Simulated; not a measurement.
M(CO)Cl with several metals: binding per atom (eV) at several levels, gas phase, relaxed structures. Core potentials for Ag, Au in the def2 sets, no spin–orbit coupling. Binding counts from free atoms in the multiplicity of their measured ground term, without zero-point energy. Names give formal oxidation states. The structures are stationary points that may keep the symmetry of their start. Correlated methods freeze inner cores and use unrestricted references for open shells.

```csv
species,state,geometry,PBE-D4/def2-SVP,PBE-D4/def2-TZVP,PBE-D4/def2-TZVPD,PBE0-D4/def2-TZVPD,MP2/def2-TZVP,CCSD(T)/def2-TZVPP
Ag(CO)Cl (AgCClO),singlet,PBE-D4/def2-TZVP,4.14,4.10,4.10,3.86,4.05,3.76
Cu(CO)Cl (CuCClO),singlet,r2SCAN-D4/def2-TZVP,4.53,4.38,4.39,4.11,4.32,4.02
Au(CO)Cl (AuCClO),singlet,PBE-D4/def2-TZVP,4.32,4.31,4.31,4.07,4.27,3.97
```

Run times: 39 timed runs behind this (inputs of 4 atoms) needed 0.4 s to 5.6 min of wall time each (median 3.7 s), on 4 threads of various Arm Neoverse and Intel Xeon processors. The hosts were shared with other jobs. The program was a development build.
